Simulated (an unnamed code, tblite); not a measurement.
Forces on BiC8⁺ at its PBE-D4/def2-SVP geometry. Total charge 1; singlet.

In the def2 sets Bi takes a core potential; there is no spin–orbit coupling. The xTB rows come from tblite. The restricted singlet is unstable towards broken spin symmetry at other levels; at PBE-D4/def2-TZVP this wasn't settled. Another isomer (singlet) lies 1.33 eV lower at PBE0-D4/def2-TZVP; other spin states weren't run for this one.

GFN1-xTB (tblite), largest force 1.50 eV/Å:

```xyz
9
positions Å, forces eV/Å
Bi    2.828   -1.190    1.098   -1.257    0.336   -0.743
C    -0.854   -0.487   -1.589    0.196    0.042    0.290
C     0.909   -0.131    0.749   -0.013   -0.153   -0.286
C    -1.611    0.451   -1.007    0.791    0.088    0.941
C    -1.395    1.062    0.116   -0.201   -0.402   -0.784
C    -0.142    0.771    1.000   -0.107   -0.087   -0.229
C     1.109   -1.011   -0.336    0.548    0.151    0.777
C     0.220   -1.141   -1.402   -0.364    0.514    0.334
C    -1.064    1.676    1.371    0.408   -0.488   -0.301
```

GFN2-xTB (tblite), largest force 1.34 eV/Å:

```
Bi -0.962 0.222 -0.613
C -0.034 0.268 0.402
C -0.459 0.280 -0.104
C 1.028 -0.147 0.849
C -0.202 -0.521 -0.970
C 0.472 -0.719 -0.561
C 0.227 0.015 0.268
C -0.127 0.584 0.646
C 0.056 0.019 0.083
```

PBE-D4/def2-TZVP (unnamed code), largest force 0.72 eV/Å:

```
Bi -0.533 0.174 -0.267
C 0.420 0.032 0.508
C 0.024 -0.049 -0.072
C 0.506 -0.109 0.358
C -0.073 -0.288 -0.485
C 0.062 -0.096 -0.076
C -0.001 0.079 0.116
C -0.527 0.473 0.112
C 0.122 -0.216 -0.193
```

Wall-clock times with 9 atoms in the input: PBE-D4/def2-TZVP single point in the unnamed code, 5.5 s on 4 threads, on Arm Neoverse V2. Time covers all that its run computed. The hosts were shared, so the times are rough. The unnamed code was a development build.
